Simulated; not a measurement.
The numbers below are computed, except where a source is named.
Rf90+, 14 electrons, occupied as [Ne] 3s2 3p2 (the NIST ground configuration).

Code: a radial shooting solver on a logarithmic mesh with Libxc functionals. Model: non-relativistic Kohn-Sham, PBE, spin-polarised, spherical densities, point nucleus; open shells are filled with parallel spins first (spin-orbit coupling, left out, can overturn this in heavy ions); relativity is left out, which matters for an element this heavy.

Energy parts (eV):
| part | energy |
|---|---|
| total | -618754.39 |
| kinetic | 618737.87 |
| electron-nucleus | -1271948.50 |
| Hartree | 39930.85 |
| exchange-correlation | -5474.61 |

Orbitals (lengths in bohr, moments of r in powers of bohr; r(90%) holds 90 % of the orbital's charge):
| orbital | occ. | eigenvalue (eV) | r(90%) |
|---|---|---|---|
| 1s up | 1 | -138643.8 | 0.0258 |
| 1s down | 1 | -138633.1 | 0.0258 |
| 2s up | 1 | -31653.09 | 0.0912 |
| 2s down | 1 | -31644.55 | 0.0912 |
| 2p up | 3 | -31115.96 | 0.0808 |
| 2p down | 3 | -31104.37 | 0.0808 |
| 3s up | 1 | -13413.73 | 0.200 |
| 3s down | 1 | -13376.43 | 0.200 |
| 3p up | 2 | -13208.69 | 0.191 |
| 3p down | 0 | -13170.65 | 0.191 |
| 3d up | 0 | -12899.10 | 0.167 |
| 3d down | 0 | -12869.09 | 0.167 |
| 4s up | 0 | -7360.029 | 0.352 |
| 4s down | 0 | -7346.650 | 0.352 |

The highest occupied level is 3p up at -13208.7 eV. The electron density at the nucleus is 8.143e+05 e/bohr^3. Spin moment in Bohr magnetons: 2. The density falls to 0.001 e/bohr^3 at r = 0.41 bohr. For comparison, the ionisation energy in NIST's Atomic Spectra Database is 15800 eV (theoretical). In exact Kohn-Sham theory the highest level is minus the ionisation energy, but local and semilocal functionals leave it too shallow, through self-interaction and a potential that decays too fast; potentials with the right tail come closer. Virial ratio -V/T = 2.00003. The spin density at the nucleus is -16.68 e/bohr^3 (1s -35.72, 2s -7.40, 3s 26.44). Summed over all electrons, <r^2> = 0.1097 bohr^2, which gives a Langevin (diamagnetic) susceptibility term of -0.0869 x 10^-6 cm^3/mol.

The calculation behind this took 0.13 s on one thread (processor not recorded).
